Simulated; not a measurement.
A nudged elastic band was laid between two geometries of Cl4H2NTa + H2 (10 atoms, charge 0, multiplicity 1).

All numbers below come from RKS PBE0-D4/def2-SVP.

```
movable images  : 9
climbing image  : yes
spring          : 5.0 eV/Å²
optimiser       : quadratic models (default)
start path      : through a guess of the saddle point
force threshold : 0.05 eV/Å
iteration limit : 41
end points      : relaxed
```

Image 0:

```xyz
10
Properties=species:S:1:pos:R:3
Ta -0.040 0.398 0.012
N 1.905 0.354 0.134
H 2.417 0.455 1.006
H 2.516 0.206 -0.664
Cl 0.010 0.722 2.323
Cl 0.283 0.051 -2.272
Cl -1.072 2.425 -0.344
Cl -1.233 -1.563 0.228
H 1.483 -3.106 0.715
H 2.220 -2.922 0.738
```

Image 10:

```xyz
10
Properties=species:S:1:pos:R:3
Ta -0.141 -0.405 0.165
N 2.188 -0.083 0.191
H 2.539 -0.146 1.148
H 2.453 0.832 -0.180
Cl 0.016 0.043 2.449
Cl 0.269 -1.324 -1.939
Cl 0.079 1.840 -0.521
Cl -2.317 -1.109 0.257
H 0.742 -1.828 0.665
H 2.662 -0.800 -0.360
```

(1) Which bonds break or form, and what moves?

(2) Give the energies along the band, and the barrier.

(3) What is the geometry of the highest image?

(4) What are the harmonic wavenumbers there?

The band took 17 iterations and roughly 40 core-minutes.

Results:

(1) Bonds broken: H9–H10. Bonds formed: Ta1–H9, N2–H10. Cl4H2NTa + H2 becomes Cl4H4NTa.

(2) The run converged. The highest image is number 6 of 0 to 10, 0.94 eV above the first end and 1.32 eV above the last; the last end lies 0.38 eV below the first. A vibrational analysis at the climbing image gives one clearly imaginary mode, 1291i cm⁻¹: a first-order saddle point. The orbitals stay closed-shell, which can raise the energy where a bond breaks towards radicals; this wasn't checked here.

```tsv
image	path coordinate (Å)	energy (eV)	H9–H10 (Å)	Ta1–H9 (Å)	N2–H10 (Å)
0	0.00	0.00	0.76	3.89	3.35
1	0.54	0.02	0.76	3.62	3.02
2	1.07	0.07	0.76	3.30	2.84
3	1.61	0.13	0.76	2.93	2.68
4	2.14	0.18	0.77	2.49	2.40
5	2.68	0.37	0.79	2.18	1.97
6	3.21	0.94	1.04	1.95	1.36
7	3.99	0.09	1.73	1.80	1.03
8	4.77	-0.29	2.07	1.76	1.02
9	5.55	-0.37	2.25	1.75	1.02
10	6.32	-0.38	2.41	1.75	1.02
```

(3) 
```xyz
10
Properties=species:S:1:pos:R:3:forces:R:3
Ta 0.074 -0.159 0.129 0.00 0.00 0.00
N 2.180 0.055 0.223 0.00 0.00 0.00
H 2.675 0.297 1.078 0.00 0.00 0.00
H 2.769 0.110 -0.604 0.00 0.00 0.00
Cl 0.324 -0.019 2.439 0.00 0.00 0.00
Cl 0.578 -0.523 -2.114 0.00 0.00 0.00
Cl -0.985 1.876 -0.156 0.00 0.00 0.00
Cl -1.805 -1.504 0.173 0.00 0.00 0.00
H 0.940 -1.885 0.369 0.00 0.00 0.00
H 1.741 -1.228 0.340 0.00 0.00 0.00
```

(4) 1291i, 80, 96, 107, 133, 148, 169, 263, 356, 374, 385, 389, 455, 554, 638, 649, 717, 1111, 1418, 1491, 1764, 1859, 3564, 3687 cm⁻¹.

The run took 9.9 min on 4 threads of Arm Neoverse V2, on a shared host, peak memory 0.48 GiB.
